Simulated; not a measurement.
The aim was a calculation of 1,4-dioxane, C4H8O2, charge +1, doublet, at a GFN2-xTB geometry of the twist-boat conformer, not the chair (a state made from the parent by changing its charge; the spin is typed, not shown lowest) with CCSD/STO-3G.

The program was given this input:
Input:
```yaml
crystal:
  periodic: [false, false, false]
  atoms:
    - {symbol: C, position: [1.24838121, 0.56633122, 0.05490556]}
    - {symbol: C, position_ang: [0.95109126, -0.88057717, 0.44967831]}
    - {symbol: O, position_ang: [-0.15829135, -1.41723176, -0.19263771]}
    - {symbol: C, position_ang: [-1.10562953, -0.50305209, -0.63774859]}
    - {symbol: C, position_ang: [-1.09384294, 0.81729805, 0.13316473]}
    - {symbol: O, position_ang: [0.15829135, 1.41723176, 0.19263771]}
    - {symbol: H, position_ang: [2.07764636, 0.99644659, 0.62759449]}
    - {symbol: H, position_ang: [1.55719393, 0.55712742, -1.01008607]}
    - {symbol: H, position_ang: [1.79779810, -1.55014425, 0.26147632]}
    - {symbol: H, position_ang: [0.76493273, -0.88889739, 1.54280820]}
    - {symbol: H, position_ang: [-0.89358449, -0.26296187, -1.69937506]}
    - {symbol: H, position_ang: [-2.08246681, -0.99858341, -0.60791300]}
    - {symbol: H, position_ang: [-1.79297765, 1.55228106, -0.28115781]}
    - {symbol: H, position_ang: [-1.42854218, 0.59473184, 1.16665293]}
basis:
  gaussian:
    orbitals: STO-3G
total_charge: 1
magnetization: {spin_polarized: true, initial_magnetization: 1}
correlation: {method: ccsd}
```

Output, abridged:

```
Error: invalid value for `crystal.atoms`: an atom of a molecule in open space has symbol and position_ang alone
```

**Question.** Find the mistake and give the fix.

**Answer.** position was typed without its unit. The program stops before any SCF cycle: `Error: invalid value for 'crystal.atoms': an atom of a molecule in open space has symbol and position_ang alone`. Mend: position_ang.
```diff
   atoms:
-    - {symbol: C, position: [1.24838121, 0.56633122, 0.05490556]}
+    - {symbol: C, position_ang: [1.24838121, 0.56633122, 0.05490556]}
```
The mended run converges to -302.07860 Eh (frozen core), with a warning that the amplitudes may be one of several solutions. The UHF reference the program chose (-301.68845 Eh) is a saddle point; the stable UHF solution lies lower (-301.72857 Eh), and CCSD on it gives -302.07718 Eh.
